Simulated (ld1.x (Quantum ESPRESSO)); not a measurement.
# Pseudopotential generation for Ba: PAW, revPBE, scalar-relativistic.

```json
{
 "Element": "Ba",
 "Generator": "ld1.x (Quantum ESPRESSO) 7.5",
 "Type": "PAW",
 "Functional": "revPBE",
 "Relativity": "scalar-relativistic",
 "Frozen core": "[Xe]",
 "Valence charge": "2",
 "Reference configuration": "5d0 6s2 6p0",
 "Partial waves": "6s (bound): rcut 2.80, rcutus 3.30 bohr; 6s channel at 1.35 Ry: rcut 2.80, rcutus 3.30 bohr; 6p (bound, empty): rcut 3.45, rcutus 4.70 bohr; 6p channel at 0.8 Ry: rcut 3.45, rcutus 4.70 bohr; 5d (bound, empty): rcut 3.35, rcutus 3.90 bohr; 5d channel at 1.75 Ry: rcut 3.35, rcutus 3.90 bohr",
 "Local potential": "all-electron potential smoothed inside 3.85 bohr (lloc = -1)",
 "Core correction": "a·sin(br)/r model core inside 3.35 bohr",
 "Augmentation charge": "PSQ, inside the norm-conserving radii"
}
```

All-electron outer shells of the reference configuration (revPBE, scalar-relativistic, ld1.x):

```
shell  level (eV)  outermost node (bohr)  outermost maximum (bohr)
   5s      -33.68                   0.80                      1.47
   5p      -18.75                   0.86                      1.67
   6s       -3.19                   1.97                      4.21
   5d       -1.98                   1.00                      2.46
   6p       -1.24                   2.36                      5.40
```

(1) Does this generation succeed?

Answers

(1) No. ld1.x (Quantum ESPRESSO) 7.5 stopped with "new_paw_hamiltonian: negative rho": the spherical valence density built from the smooth waves and the augmentation charge turned negative at some radius.

Run time: the calculation behind this lasted 0.14 s of wall time on one thread (processor not recorded).
